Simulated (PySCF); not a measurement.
Ga2(mu-F)2(H)4 (F2Ga2H4), SMILES [F][GaH2].[F][GaH2] (of the two monomers; the molecule is their bridged dimer), neutral, multiplicity 1. Atoms are numbered in the order given.

```xyz
8

Ga     0.0000     0.0000     1.5097
Ga     0.0000     0.0000    -1.5097
F      0.0000     1.2413     0.0000
H      1.4386     0.0000     2.1033
H     -1.4386     0.0000     2.1033
F      0.0000    -1.2413     0.0000
H      1.4386     0.0000    -2.1033
H     -1.4386     0.0000    -2.1033
```
Charge 0, spin multiplicity 1.

The structure is a stationary point at B3LYP-D3(BJ)/def2-SVP. The isomer is the one that the SMILES or the coordinates give; other isomers of the formula were not compared.

Computed with M06-2X/def2-TZVP run with PySCF.

ESP charges are fitted to the potential on shells at 1.4 to 2.0 van der Waals radii. Atomic charges (e):

| atom | ESP fit | IAO | Mulliken | Löwdin |
|---|---|---|---|---|
| Ga1 | 0.67 | ___ | 0.63 | 0.26 |
| Ga2 | 0.67 | ___ | 0.63 | 0.26 |
| F3 | -0.33 | ___ | -0.43 | -0.04 |
| H4 | -0.17 | ___ | -0.10 | -0.11 |
| H5 | -0.17 | ___ | -0.10 | -0.11 |
| F6 | -0.33 | ___ | -0.43 | -0.04 |
| H7 | -0.17 | ___ | -0.10 | -0.11 |
| H8 | -0.17 | ___ | -0.10 | -0.11 |

Task: What belongs in the gaps? (An estimate is asked for; the answer gives what the named calculation found.)

Result: 
- Ga1, IAO: 0.84
- Ga2, IAO: 0.84
- F3, IAO: -0.52
- H4, IAO: -0.16
- H5, IAO: -0.16
- F6, IAO: -0.52
- H7, IAO: -0.16
- H8, IAO: -0.16
